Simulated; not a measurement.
Values are calculated unless marked as measured or tabulated.
All-electron atom: Cf X in [Xe] 4f14 5d9 5f7 6s2 6p3 (not the ground configuration). Level of theory: non-relativistic Kohn-Sham, PBE, spin-polarised, spherical densities, point nucleus; open shells are filled with parallel spins first (spin-orbit coupling, left out, can overturn this in heavy ions); relativity is left out, which matters for an element this heavy (a radial shooting solver on a logarithmic mesh with Libxc functionals).

Unscreened Slater integrals over Kohn-Sham orbitals (cm^-1). They are taken over the spin-up orbitals.

integral    value
F0(6p,6p)  135720
F2(6p,6p)   75346
F0(6p,5f)  157230
F2(6p,5f)   65255
G2(6p,5f)   29990
G4(6p,5f)   24698
F0(6p,6s)  139870
G1(6p,6s)   97804
F0(6p,5d)  163390
F2(6p,5d)   56803
G1(6p,5d)   14820
G3(6p,5d)   15189
F0(5f,5f)  213450
F2(5f,5f)  110150
F4(5f,5f)   73565
F6(5f,5f)   54660
F0(5f,6s)  164980
G3(5f,6s)   32680
F0(5f,5d)  232940
F2(5f,5d)  118710
F4(5f,5d)   79205
G1(5f,5d)  146650
G3(5f,5d)   92214
G5(5f,5d)   66416
F0(6s,6s)  144620
F0(6s,5d)  172120
G2(6s,5d)   19032
F0(5d,5d)  259590
F2(5d,5d)  138130
F4(5d,5d)   94676

Derived for the open shells (J is the average intra-shell exchange parameter used in DFT+U). 5d: Racah B = F2/49 - 5 F4/441 = 1746 cm^-1, C = 35 F4/441 = 7514 cm^-1, C/B = 4.30, F4/F2 = 0.685, J = (F2 + F4)/14 = 16630 cm^-1. 5f: F4/F2 = 0.668, F6/F2 = 0.496, J = (286 F2 + 195 F4 + 250 F6)/6435 = 9248 cm^-1. 6p: J = F2/5 = 15070 cm^-1.

Cost: the run behind this took 0.51 s (wall time) on one thread (processor not recorded).
